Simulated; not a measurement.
Reactions of C$_{2}$H$_{6}$FGeN (`C=N[CH](F)[GeH3]`).

Program: an electronic-structure code. Geometries: PBE0-D4/def2-TZVP. ΔE: electronic, gas phase. CCSD(T)/CBS is the MP2 limit (def2-TZVPP, def2-QZVPP) plus CCSD(T) − MP2 in def2-TZVPP, frozen cores. This one scheme is used for every species. Elements past krypton have def2 core potentials. For Ge, I, Te outer-core shells are correlated without core-valence functions, which leaves a few kJ/mol of doubt a bond. Scalar relativity is left out up to krypton. One conformer a species, not always the lowest.

(1) Order these by ΔE at CCSD(T)/CBS, lowest first. (Best estimate.)
A. `C=N[CH](F)[GeH3]` + ethanol → `CC[O][GeH3]` + `C=NCF`
B. `C=N[CH](F)[GeH3]` + `N[SiH3]` → `C=NC(F)N[SiH3]` + GeH₄
C. `C=N[CH](F)[GeH3]` + `NC#CO` → `NC#C[O][GeH3]` + `C=NCF`
D. `C=N[CH](F)[GeH3]` + `CO[SiH](C)Cl` → `C[SiH](Cl)[GeH3]` + `C=NC(F)OC`
E. `C=N[CH](F)[GeH3]` + `C[SiH2]O` → `O[SiH2][CH2][GeH3]` + `C=NCF`
F. `C=N[CH](F)[GeH3]` + HI → `[GeH3][I]` + `C=NCF`
G. `C=N[CH](F)[GeH3]` + H₂ → `F[CH2][GeH3]` + `C=N`
H. `C=N[CH](F)[GeH3]` + `OC[TeH]` → `OC[Te][GeH3]` + `C=NCF`

Largest T1 diagnostic: 0.013, for `NC#C[O][GeH3]`.

Answers

(1) F (-124.8 kJ/mol), H (-107.1 kJ/mol), C (-73.1 kJ/mol), A (-65.1 kJ/mol), G (-53.1 kJ/mol), E (-35.2 kJ/mol), B (-9.6 kJ/mol), D (+88.8 kJ/mol).

Wall-clock times of runs on species here: PBE0-D4/def2-TZVP vibrational analysis (16 runs), 0.15 s to 4.9 min each. They ran on 2 to 4 threads of various Arm Neoverse and Intel Xeon processors (where recorded). Some shared hosts; development build.
